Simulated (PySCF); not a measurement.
Several structures and their simulated spectra, in scrambled order.

A. `CC(=C=O)C(Cl)Cl`
B. SMILES CC/C=C\C#CC=O
C. SMILES CC(=O)/C(=C\C#N)CF
D. `CC1=CC[C@@](F)(C#N)O1`
E. `CC(=O)N[SiH]1CCOCC1`

Spectrum 1. ¹H NMR (400 MHz, computed): δ 6.82 (s, 1H), 2.13 (s, 3H). ¹³C{¹H} NMR (computed): δ 200.3 (C), 88.6 (CH), 37.3 (C), 9.4 (CH3).

Spectrum 2. ¹H NMR (400 MHz, computed): δ 4.87 (m, 1H), 3.44 (m, 1H), 3.37 (m, 1H), 2.08 (s, 3H). ¹³C{¹H} NMR (computed): δ 163.2 (C), 119.4 (C), 112.3 (C), 101.1 (CH), 51.8 (CH2), 16.1 (CH3).

Spectrum 3. ¹H NMR (400 MHz, computed): δ 5.03 (m, 1H), 4.50 (m, 2H), 4.50 (br s, 1H), 3.38 (m, 2H), 2.00 (s, 3H), 0.95 (m, 2H), 0.91 (m, 2H). ¹³C{¹H} NMR (computed): δ 178.8 (C), 71.2 (CH2), 23.6 (CH3), 17.1 (CH2).

Spectrum 4. ¹H NMR (400 MHz, computed): δ 9.75 (s, 1H), 6.81 (m, 1H), 5.99 (d, 1H), 2.70 (m, 2H), 1.15 (t, 3H). ¹³C{¹H} NMR (computed): δ 179.9 (CH), 169.2 (CH), 113.2 (CH), 101.8 (C), 97.7 (C), 30.6 (CH2), 15.6 (CH3).

Spectrum 5. ¹H NMR (400 MHz, computed): δ 6.40 (m, 1H), 5.54 (m, 2H), 2.93 (s, 3H). ¹³C{¹H} NMR (computed): δ 201.8 (C), 162.4 (C), 122.9 (C), 110.2 (CH), 86.1 (CH2), 33.8 (CH3).

[PySCF: shielding tensors at PBE0/pcSseg-1 (GIAO); geometry: GFN2-xTB; single conformer; non-relativistic; no solvent; fast rotation and ring inversion assumed for equivalent nuclei]

References, each an isolated molecule treated in the same way: ¹H, ¹³C vs TMS. Splittings of carbon signals by F and P are missing where no couplings were computed. Where no couplings were computed, multiplicities follow the n + 1 count of equivalent neighbours, and m marks all less simple cases (inequivalent or close neighbours, rings, F or P nearby). Acid and N–H amide carbonyl carbons lie up to 10 ppm further downfield in solution (hydrogen bonding). Shifts are as computed. Against solution values, carbons near 30 ppm lie about +3 ppm off and those near 130 ppm about +5 ppm; carbons on Cl a further +6 ppm. Of 1211 compounds with measured shifts, 218 miss one by over three times the rms of a fit or turn the order of signals round; such compounds aren't used in these exercises. Carbons bonded to Cl come out too deshielded. OH and NH positions are gas-phase values without hydrogen bonding to other molecules.

Problem. Which spectrum belongs to which compound?

Solution. 1–A, 2–D, 3–E, 4–B, 5–C.

- Spectrum 1 (A): 4 ¹³C signals; δC 88.6 is an allylic sp3 CH bonded to 2 Cl; δC 9.4 is an allylic methyl carbon.
- Spectrum 2 (D): 6 ¹³C signals; δC 163.2 is an alkene carbon bearing oxygen; δC 119.4 is a nitrile carbon.
- Spectrum 3 (E): 4 ¹³C signals; δC 178.8 is an amide carbonyl carbon; δC 71.2 is an sp3 CH2 bonded to O.
- Spectrum 4 (B): 7 ¹³C signals; δC 179.9 is an aldehyde carbonyl carbon; δC 113.2 is an alkene CH.
- Spectrum 5 (C): 6 ¹³C signals; δC 201.8 is a ketone carbonyl carbon; δC 162.4 is an α carbon of a C=C–C=O unit.

Time and hardware: 5 timed runs behind this (PBE0/pcSseg-1 NMR shielding; inputs of 11 to 23 atoms) took 12 to 65 s of wall time each (median 39 s), on one thread of various Arm Neoverse and Intel Xeon processors (where recorded). Some hosts were shared, so the times are rough.
